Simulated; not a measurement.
Reactions of CH4BrFSn (`[CH3][SnH]([F])[Br]`).

Gas-phase electronic energies from the program, PBE0-D4/def2-TZVP geometries. CCSD(T)/CBS is the MP2 limit (def2-TZVPP, def2-QZVPP) plus CCSD(T) − MP2 in def2-TZVPP, frozen cores. This one scheme is used for every species. DFT in def2-TZVPP. B3LYP here is the variant with VWN-RPA as its local correlation; programs differ in this. Elements past krypton have def2 core potentials. For Br, Sn outer-core shells are correlated without core-valence functions, which leaves a few kJ/mol of doubt a bond. Scalar relativity is left out up to krypton. Each species was taken in one conformer, which may not be the lowest.

```
                                                                               reaction  B3LYP-D4 (kJ/mol)  CCSD(T)/CBS(def2) (kJ/mol)
                             `[CH3][SnH]([F])[Br]` + `C=CS` → `C=CSC` + `[F][SnH2][Br]`                 43                          50
                            `[CH3][SnH]([F])[Br]` + CH₃SH → `C[S][SnH]([CH3])[F]` + HBr                 46                          46
   `[CH3][SnH]([F])[Br]` + `C=C[Si](N)(O)F` → `C=[CH][SnH]([CH3])[F]` + `N[Si](O)(F)Br`                 42                          35
`[CH3][SnH]([F])[Br]` + `[F][AlH][NH][SiH3]` → `C[N]([SiH3])[AlH][F]` + `[F][SnH2][Br]`                 85                          96
                    `[CH3][SnH]([F])[Br]` + `CC(C)Br` → `[F][SnH]([Br])[Br]` + `CC(C)C`               -101                         -99
                             `[CH3][SnH]([F])[Br]` + NH₃ → `[CH3][SnH]([NH2])[F]` + HBr                113                         111
```

Largest T1 diagnostic: 0.013, for `[CH3][SnH]([NH2])[F]`.

Wall times of runs on species here (2 to 14 atoms): PBE0-D4/def2-TZVPP single point (17 runs), 0.35 to 4.7 s each on 2 to 4 threads, plus one NVIDIA H100 GPU for one of the runs; PBE0-D4/def2-TZVP vibrational analysis (16 runs), 3.5 s to 3.8 min each on 2 to 4 threads, plus one NVIDIA H100 GPU for one of the runs. They ran on various AMD EPYC, Arm Neoverse and Intel Xeon processors (where recorded). Some hosts and some GPUs were shared, and the program was a development build.
